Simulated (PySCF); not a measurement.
Correlation energy of Rn²⁺ (radon, charge +2)

[Xe] 4f14 5d10 6s2 6p3 7s1, high-spin 5S determinant (an excited configuration). Computed with PySCF 2.14 in x2c-TZVPPall with one added diffuse shell each of s, p, d, f type (12s8p7d4f, 99 functions), with scalar relativity by spin-free X2C-1e. Frozen: [Xe] 4f14 5d10; 6 electrons correlated.

```
  level  correlation energy (mhartree)
   CCSD                         -80.45
    (T)                          -2.22
CCSD(T)                         -82.67
```

Diagnostics: T1 = 0.0046, D1 = 0.0146, largest double amplitude 0.033.

Problem. Is a single reference adequate?

Solution. Yes, within this model without spin-orbit coupling: T1 lies below 0.03 and no double amplitude reaches 0.07.

Spin-orbit coupling is strong in this species, so the high-spin LS determinant is a model state.
